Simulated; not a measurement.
Species: the lawrencium ion Lr59+. Configuration: [Kr] 4d8. Calculated with a radial shooting solver on a logarithmic mesh with Libxc functionals: non-relativistic Kohn-Sham, LDA (Slater exchange, Perdew-Wang correlation), spin-unpolarised, spherical densities, point nucleus; relativity is left out, which matters for an element this heavy.

Normalised radial functions P(r) = r R(r), r in bohr:

r,3d,4s
0.001816,0.0004,0.3012
0.002309,0.0008,0.3627
0.002935,0.0016,0.4297
0.003731,0.0032,0.4984
0.004705,0.0062,0.5595
0.005981,0.0122,0.6058
0.007604,0.0237,0.6184
0.009666,0.0455,0.5752
0.01229,0.0857,0.4516
0.01562,0.1575,0.2279
0.01986,0.2814,-0.0969
0.02504,0.4764,-0.4716
0.03184,0.7856,-0.8286
0.04047,1.2248,-0.9997
0.05145,1.7808,-0.8114
0.06541,2.3749,-0.1869
0.08315,2.8462,0.7004
0.1049,2.9918,1.3513
0.1333,2.6854,1.2346
0.1695,1.9719,0.1202
0.2154,1.1280,-1.3938
0.2739,0.4726,-2.2460
0.3482,0.1341,-1.9343
0.4391,0.0249,-1.0431
0.5582,0.0024,-0.3274
0.7096,0.0001,-0.0552
0.902,0.0000,-0.0044

3d: eigenvalue -8115.1 eV, 0 radial nodes, <r> = 0.121 bohr, 90 % of the charge inside 0.186 bohr. 4s: eigenvalue -4288.1 eV, 3 radial nodes at r = 0.0186, 0.0690, 0.173 bohr, <r> = 0.290 bohr, 90 % of the charge inside 0.409 bohr.

Time and hardware: the run behind this took 0.07 s of wall time on one thread (processor not recorded).
